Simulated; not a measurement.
The first iterations of a band of Cl₂F₃H₂OTa (9 atoms, charge 0, multiplicity 1).

Method: RKS B3LYP-D4/def2-SVP.

```json
{
 "movable images": "7",
 "climbing image": "yes",
 "spring": "5.0 eV/Å²",
 "optimiser": "quadratic models (default)",
 "start path": "through a guess of the saddle point",
 "force threshold": "0.03 eV/Å",
 "iteration limit": "60",
 "end points": "relaxed"
}
```

First end point:

```xyz
9
Properties=species:S:1:pos:R:3
Ta 0.029 0.076 0.126
O 1.970 -0.226 0.331
H 2.328 -0.768 1.048
Cl -0.123 -0.453 2.427
F 0.454 0.625 -1.627
Cl -1.741 1.571 0.266
F -0.725 -1.526 -0.424
F 1.233 2.037 0.607
H 2.015 1.477 0.556
```

Last end point:

```xyz
9
Properties=species:S:1:pos:R:3
Ta -0.136 0.509 0.268
O 2.029 -0.260 0.369
H 2.437 -0.382 1.240
Cl -0.088 -0.377 2.453
F 0.611 0.952 -1.416
Cl -2.268 1.328 0.101
F -0.487 -1.216 -0.413
F 0.675 2.094 0.932
H 2.668 0.165 -0.224
```

| iteration | highest image above the first end (eV) | largest band force component (eV/Å) |
| --- | --- | --- |
| 1 | 4.425 | 32.363 |
| 2 | 2.749 | 3.168 |
| 3 | 0.825 | 2.088 |
| 4 | 0.227 | 4.108 |
| 5 | 0.174 | 1.337 |

Q: Does the band converge within its limit, and where does its top end?

A: The run converged. It ended after 16 iterations with the highest image 0.042 eV above the first end. A vibrational analysis at the climbing image gives one clearly imaginary mode, 450i cm⁻¹: a first-order saddle point. The orbitals stay closed-shell, which can raise the energy where a bond breaks towards radicals; this wasn't checked here.

The run took 6.8 min on 4 threads of Arm Neoverse V1 (shared host), peak memory 0.39 GiB.
